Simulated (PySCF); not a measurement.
Gas-phase reaction: TaCl4NH2 + NH ⇌ TaCl3NH + Cl + NH2

Method: PySCF energies plus ideal-gas RRHO corrections (1 bar). † marks an energy on the PBE0/def2-TZVP geometry and frequencies; other levels use their own. MP2 freezes the core. Open shells (unrestricted): NH (multiplicity 3), Cl (multiplicity 2, electronic degeneracy 6), NH2 (multiplicity 2); the rest are closed-shell singlets. Spin-orbit splitting is ignored; it lowers the true energy and changes the entropy of Cl. B3LYP is the form with VWN-RPA correlation. Ta: scalar-relativistic def2 core potential, no spin-orbit coupling. TaCl4NH2, TaCl3NH: computed as isolated molecules; such fragments, hydroxides, amides, oligomers or adducts are transient or little studied in the gas. MP2 isn't extrapolated to the basis-set limit; its ΔH°(298 K) is 129.8 kJ in def2-SVP and 146.6 kJ in def2-TZVPP. The harmonic model lacks anharmonicity and excited electronic states, which grow with temperature; levels with a mode under 35 cm⁻¹ are left out. Soft modes under 120 cm⁻¹ make the harmonic entropy rough for TaCl4NH2, TaCl3NH.

```tsv
level	ΔE electronic, kJ	ΔH°(298 K), kJ	ΔS°(298 K), J/K	ΔG°(1200 K), kJ
B3LYP/def2-TZVP†	142	139	138	-21
BLYP/def2-TZVP†	130	127	138	-33
HF/def2-TZVP†	165	162	138	2
MP2/def2-SVP†	133	130	138	-30
PBE/def2-SVP	170	168	137	10
PBE0/def2-TZVP	166	163	138	3
ωB97M-V/def2-TZVP†	175	172	138	12
```
ΔH° is lowest at BLYP/def2-TZVP† and highest at ωB97M-V/def2-TZVP†. No reference value is set beside these.
